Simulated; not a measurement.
Db+, 104 electrons, occupied as [Rn] 5f14 6d2 7s2.

Calculated with a radial shooting solver on a logarithmic mesh with Libxc functionals: scalar-relativistic Kohn-Sham, r2SCAN, spin-polarised, spherical densities, finite nucleus; open shells are filled with parallel spins first (spin-orbit coupling, left out, can overturn this in heavy ions); meta-GGA in the generalised Kohn-Sham scheme; Fermi nuclear charge, rms radius 5.96 fm (estimated from 0.836 A^(1/3) + 0.57 fm).

Energy parts (hartree):
total: -39452.8935
kinetic: 49661.7168
electron-nucleus: -102830.7423
Hartree: 14319.1086
exchange-correlation: -602.9766

Orbitals (lengths in bohr, moments of r in powers of bohr; r(90%) holds 90 % of the orbital's charge):
| orbital | occ. | eigenvalue (hartree) | <r^2> | <r^4> | r(90%) |
|---|---|---|---|---|---|
| 1s up | 1 | -5946.187 | 0.0001756 | 9.321e-08 | 0.0208 |
| 1s down | 1 | -5946.187 | 0.0001756 | 9.321e-08 | 0.0208 |
| 2s up | 1 | -1175.335 | 0.002574 | 0.00001185 | 0.0730 |
| 2s down | 1 | -1175.333 | 0.002574 | 0.00001185 | 0.0730 |
| 2p up | 3 | -921.1078 | 0.002515 | 0.00001277 | 0.0743 |
| 2p down | 3 | -921.1060 | 0.002515 | 0.00001277 | 0.0743 |
| 3s up | 1 | -309.8319 | 0.01659 | 0.0004174 | 0.177 |
| 3s down | 1 | -309.8320 | 0.01659 | 0.0004174 | 0.177 |
| 3p up | 3 | -241.0876 | 0.01900 | 0.0005657 | 0.192 |
| 3p down | 3 | -241.0876 | 0.01900 | 0.0005657 | 0.192 |
| 3d up | 5 | -193.3076 | 0.01608 | 0.0004489 | 0.181 |
| 3d down | 5 | -193.3067 | 0.01608 | 0.0004489 | 0.181 |
| 4s up | 1 | -85.54055 | 0.07460 | 0.007924 | 0.367 |
| 4s down | 1 | -85.53943 | 0.07460 | 0.007924 | 0.367 |
| 4p up | 3 | -63.17462 | 0.09102 | 0.01199 | 0.408 |
| 4p down | 3 | -63.17385 | 0.09102 | 0.01199 | 0.408 |
| 4d up | 5 | -44.87641 | 0.09830 | 0.01467 | 0.431 |
| 4d down | 5 | -44.87528 | 0.09830 | 0.01467 | 0.431 |
| 4f up | 7 | -27.01129 | 0.09110 | 0.01417 | 0.428 |
| 4f down | 7 | -27.01019 | 0.09109 | 0.01417 | 0.428 |
| 5s up | 1 | -20.78675 | 0.2990 | 0.1243 | 0.728 |
| 5s down | 1 | -20.78305 | 0.2991 | 0.1244 | 0.728 |
| 5p up | 3 | -13.55537 | 0.3910 | 0.2164 | 0.837 |
| 5p down | 3 | -13.55272 | 0.3911 | 0.2165 | 0.837 |
| 5d up | 5 | -7.11527 | 0.5171 | 0.3988 | 0.977 |
| 5d down | 5 | -7.11348 | 0.5170 | 0.3982 | 0.977 |
| 5f up | 7 | -1.21025 | 0.9665 | 1.810 | 1.40 |
| 5f down | 7 | -1.20173 | 0.9510 | 1.726 | 1.39 |
| 6s up | 1 | -3.47079 | 1.391 | 2.780 | 1.58 |
| 6s down | 1 | -3.45500 | 1.377 | 2.709 | 1.57 |
| 6p up | 3 | -1.73334 | 2.252 | 7.633 | 2.04 |
| 6p down | 3 | -1.69186 | 2.208 | 7.346 | 2.02 |
| 6d up | 2 | -0.41558 | 5.926 | 61.78 | 3.46 |
| 6d down | 0 | -0.35475 | 6.229 | 70.57 | 3.59 |
| 7s up | 1 | -0.51664 | 9.178 | 124.3 | 4.12 |
| 7s down | 1 | -0.47174 | 9.927 | 147.2 | 4.31 |

The highest occupied level is 6d up at -11.309 eV. The spin density at the nucleus is 30.10 e/bohr^3 (1s 0.51, 2s -3.75, 3s 2.09, 4s 3.55, 5s 1.08, 6s -73.35, 7s 99.97).

Run on one thread of a shared host, so times are rough (Intel(R) Xeon(R) Platinum 8559C): 0.34 s of CPU time, 0.34 s wall, 13 iterations on 2398 mesh points.
